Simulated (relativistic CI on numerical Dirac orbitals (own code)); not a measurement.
**One change at a time: No LXXX**

Base calculation: Dirac-Coulomb-Breit CI, KLI orbitals optimised for each configuration, model QED, unscaled Slater integrals.

Configurations in the expansion (outside the closed core [Ne]): 3s2.3p6.3d5, 3s2.3p5.3d6, 3s2.3p4.3d7, 3s.3p6.3d6, 3p6.3d7, 3s.3p5.3d7, 3s2.3p6.3d4.4s, 3s2.3p6.3d4.4p, 3s2.3p4.3d6.4s, 3s2.3p5.3d5.4s, 3s2.3p6.3d4.4f, 3s2.3p6.3d3.4s2, 3s.3p6.3d5.4s. Levels of other configurations are missing.

Variants: (1) P86 correlation estimate; (2) configuration mixing switched off; (3) Breit term removed. Shifts of the energy above 3s2.3p6.3d5 2D_5/2, in eV, for the lowest level and the first level of each name with at least 55 % of one term (blank where a level changes its place among those of its configuration and J or its character, or is not in the variant):

```csv
Level,Base,Δ(1),Δ(2),Δ(3)
3s2.3p6.3d5 2D_5/2,0.00,0.00,0.00,0.00
3s2.3p6.3d5 2D_3/2,374.65,0.00,+0.72,+4.28
3s2.3p6.3d5 4G_9/2,635.88,0.00,-1.96,+15.93
3s2.3p6.3d5 2I_13/2,637.50,0.00,-2.70,+21.75
3s2.3p6.3d5 4D_1/2,647.35,0.00,-1.02,+10.20
3s2.3p6.3d5 2G_7/2,658.96,0.00,-1.17,+15.78
3s2.3p6.3d5 4F_5/2,664.71,0.00,-0.56,+11.02
3s2.3p6.3d5 2P_3/2,712.25,0.00,+0.28,+10.30
3s2.3p5.3d6 4H°_13/2,1109.68,+0.43,-3.43,+22.12
3s2.3p5.3d6 4I°_15/2,1120.07,+0.43,-3.65,+25.22
```

At this charge energies of transitions that change n are usually good to better than 1 %, and those within a shell (Δn = 0) to a few per cent.

Ionisation energy from the two ground configurations alone: base 10661.3 eV; P86 correlation estimate 10663.5 eV; Breit term removed 10668.6 eV. The NIST ASD value (theoretical) is 10660 eV.

LS names give the leading component of a level, which can be under half, so a name can repeat, a term be missing and a line seem to break the LS rules.

Run times: 4 timed runs behind this needed 1.1 to 1.4 s of wall time each, on one thread (processor not recorded).
